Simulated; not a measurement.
`F[C]1([InH2])C=N1` and `FC1([SeH])C=N1` differ in one atom or group.

PBE0-D4/def2-TZVP geometries, multiplicity 1. Each molecule was computed in one conformer, which needn't be the lowest.

Elements past krypton have def2 core potentials. Scalar relativity is left out up to krypton. Spin–orbit coupling is left out; it splits and shifts lone-pair levels of the heavy atoms by tenths of an eV.

| property | `F[C]1([InH2])C=N1` |
| --- | --- |
| HOMO energy (PBE/def2-TZVPP) / eV | -6.33 |
| size of the dipole moment (PBE/def2-TZVPP) / D | 2.32 |
| HOMO–LUMO gap (ωB97M-V/def2-TZVPP) / eV | 9.36 |
| HOMO–LUMO gap (PBE/def2-TZVPP) / eV | 3.54 |
| HOMO energy (ωB97M-V/def2-TZVPP) / eV | -9.89 |
| HOMO–LUMO gap (B3LYP/def2-TZVPP) / eV | 5.13 |

Q: What does the change do to each property? (Estimate.)

A: the program gave:
```csv
property,`FC1([SeH])C=N1`,shift
HOMO energy (PBE/def2-TZVPP) / eV,-5.87,0.46
size of the dipole moment (PBE/def2-TZVPP) / D,2.63,0.31
HOMO–LUMO gap (ωB97M-V/def2-TZVPP) / eV,10.18,0.82
HOMO–LUMO gap (PBE/def2-TZVPP) / eV,3.32,-0.22
HOMO energy (ωB97M-V/def2-TZVPP) / eV,-9.26,0.63
HOMO–LUMO gap (B3LYP/def2-TZVPP) / eV,5.17,0.04
```

The zero-point energy changes by -7.4 kJ/mol with -3 modes. Dipoles are sizes alone; their direction can turn.

Positive LUMOs are unbound, so they and the gaps depend on the basis.

B3LYP here is the variant with VWN-RPA as its local correlation; programs differ in this.

Wall times of runs on species here (7 to 8 atoms): PBE0-D4/def2-TZVPP single point (2 runs), 2.3 to 2.5 s each; B97M-V/def2-TZVPP single point (2 runs), 6.5 to 8.5 s each; PBE0-D4/def2-TZVP relaxation (2 runs), 24 to 53 s each; PBE0-D4/def2-TZVP vibrational analysis (2 runs), 86 s to 1.8 min each. They ran on 4 threads of Arm Neoverse V1 or Arm Neoverse V2 (where recorded). Some hosts were shared, and the program was a development build.
